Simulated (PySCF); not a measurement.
# $^{19}$F chemical shifts

- GFN2-xTB geometry
- shieldings: GIAO PBE0/pcSseg-1
- run in PySCF 2.14
- no solvent model, single conformer, equivalent nuclei averaged, non-relativistic Hamiltonian

Shieldings were converted by a linear fit to measured shifts: $^{19}$F (scatter 6.0 ppm rms, 7.0 ppm with the 5 outliers that the fit left out vs CFCl3, solution or neat liquid, with a term for F on sp3 carbon). A few per cent of atoms miss by over 2 rms, more outside the fitted compound classes.

**Question.** Give the $^{19}$F shifts of `C=C[Si@@H]1NCC[C@@H]1C(F)F`, `N=C1CCC(F)CC1`, `FC(F)[C@@]1(N2CC2)CC[SiH2]1`.

**Answer.** 
```json
{"compound": "[CH2:1]=[CH:2][Si@@H:3]1[NH:4][CH2:5][CH2:6][C@@H:7]1[CH:8]([F:9])[F:10]", "environment": "F9: fluorine of a CF2 group", "δ (ppm)": "-104.6"}
{"compound": "[CH2:1]=[CH:2][Si@@H:3]1[NH:4][CH2:5][CH2:6][C@@H:7]1[CH:8]([F:9])[F:10]", "environment": "F10: fluorine of a CF2 group", "δ (ppm)": "-110.6"}
{"compound": "N=C1CCC(F)CC1", "environment": "fluorine on an sp3 carbon", "δ (ppm)": "-193.9"}
{"compound": "[F:1][CH:2]([F:3])[C@@:4]1([N:5]2[CH2:6][CH2:7]2)[CH2:8][CH2:9][SiH2:10]1", "environment": "F1: fluorine of a CF2 group", "δ (ppm)": "-108.4"}
{"compound": "[F:1][CH:2]([F:3])[C@@:4]1([N:5]2[CH2:6][CH2:7]2)[CH2:8][CH2:9][SiH2:10]1", "environment": "F3: fluorine of a CF2 group", "δ (ppm)": "-125.4"}
```

**Question.** Match the shifts -63.4, -74.9, -135.2, -191.0, -205.7 ppm to `CC1=C[SiH2][C@@H](F)[C@H](Cl)C1`, `Fc1cc([SiH3])n([SiH3])n1`, `C=CC[C@@H](F)CN=C`, `C=C[SiH2]/C(F)=C/C#CC#N`, `CNC(=O)C(F)(F)F`.

**Answer.** -63.4: C=C[SiH2]/C(F)=C/C#CC#N (vinylic fluorine); -74.9: CNC(=O)C(F)(F)F (fluorine of a CF3 group); -135.2: Fc1cc([SiH3])n([SiH3])n1 (aryl fluorine); -191.0: C=CC[C@@H](F)CN=C (fluorine on an sp3 carbon); -205.7: CC1=C[SiH2][C@@H](F)[C@H](Cl)C1 (fluorine on an sp3 carbon).

Run times: 8 timed runs behind this (PBE0/pcSseg-1 NMR shielding; inputs of 12 to 21 atoms) took 17 to 90 s of wall time each (median 41 s), on one thread of various Arm Neoverse and Intel Xeon processors (where recorded). Some hosts were shared, so the times are rough.
